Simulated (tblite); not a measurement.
Species: hexafluorobenzene, C6F6.
SMILES: `FC1=C(F)C(F)=C(F)C(F)=C1F`

Level: GFN2-xTB in tblite, geometry and Hessian alike; calculated harmonic values, unscaled, isolated species. Errors from tens to a few hundred cm⁻¹ against measured bands are possible.

Harmonic wavenumbers (cm⁻¹): 117.7, 117.8, 172.0, 211.3, 236.6, 236.6, 245.0, 302.9, 303.0, 406.8, 406.9, 409.8, 409.9, 560.3, 571.5, 579.3, 579.3, 613.4, 726.2, 974.6, 974.7, 1125.7, 1125.9, 1227.6, 1286.1, 1472.4, 1476.9, 1477.3, 1561.9, 1562.0.

A = 1027, B = 1026, C = 513.3 MHz; mass 185.990 u (most abundant isotopes); point group D6h, symmetry number 12.

Q: What is the zero-point energy?

A: ½Σν̃ = 10736 cm⁻¹ = 128.43 kJ/mol.

Q: Entropy at 298.15 K, 1 bar (ideal gas, RRHO, classical rotation)?

A: Translation 174.03, rotation 108.06, vibration 108.02: S = 390.1 J/(mol K).

Q: And Cp and H(298.15 K) − H(0)?

A: Cp = 159.77 J/(mol K), of which vibrations give 126.51 (their classical limit is 30 R = 249.4); H(298.15 K) − H(0) = 28.90 kJ/mol without the zero-point energy, 18.98 from vibrations.

Q: How do the functions run with temperature in this model?

A: 
```json
{"T (K)": "50", "S (J/(mol K))": "226.0", "Cp (J/(mol K))": "43.8", "H − H(0) (kJ/mol)": "1.79", "G − H(0) (kJ/mol)": "-9.51", "ln q(vib)": "0.08"}
{"T (K)": "100", "S (J/(mol K))": "265.3", "Cp (J/(mol K))": "73.8", "H − H(0) (kJ/mol)": "4.72", "G − H(0) (kJ/mol)": "-21.81", "ln q(vib)": "0.68"}
{"T (K)": "373.15", "S (J/(mol K))": "428.3", "Cp (J/(mol K))": "180.3", "H − H(0) (kJ/mol)": "41.68", "G − H(0) (kJ/mol)": "-118.13", "ln q(vib)": "7.25"}
{"T (K)": "500", "S (J/(mol K))": "485.0", "Cp (J/(mol K))": "207.2", "H − H(0) (kJ/mol)": "66.35", "G − H(0) (kJ/mol)": "-176.14", "ln q(vib)": "10.37"}
{"T (K)": "750", "S (J/(mol K))": "575.8", "Cp (J/(mol K))": "239.2", "H − H(0) (kJ/mol)": "122.61", "G − H(0) (kJ/mol)": "-309.23", "ln q(vib)": "15.97"}
{"T (K)": "1000", "S (J/(mol K))": "647.1", "Cp (J/(mol K))": "255.4", "H − H(0) (kJ/mol)": "184.64", "G − H(0) (kJ/mol)": "-462.42", "ln q(vib)": "20.85"}
```

q(vib) and H(0) count from the zero-point level.

Q: Which modes carry the vibrational entropy at 298.15 K?

A: 117.7 cm⁻¹: 13.13; 117.8 cm⁻¹: 13.12; 172.0 cm⁻¹: 10.10; 211.3 cm⁻¹: 8.50; 236.6 cm⁻¹: 7.65; 236.6 cm⁻¹: 7.65 J/(mol K); the other 24 give 47.87 together.

Q: What must be added to the electronic energy to get the Gibbs energy at 298.15 K and 1 bar?

A: ZPE + [H(298.15 K) − H(0)] − T·S = 128.43 + 28.90 − 116.31 = 41.02 kJ/mol.

Hindered rotation and anharmonicity are outside this model.
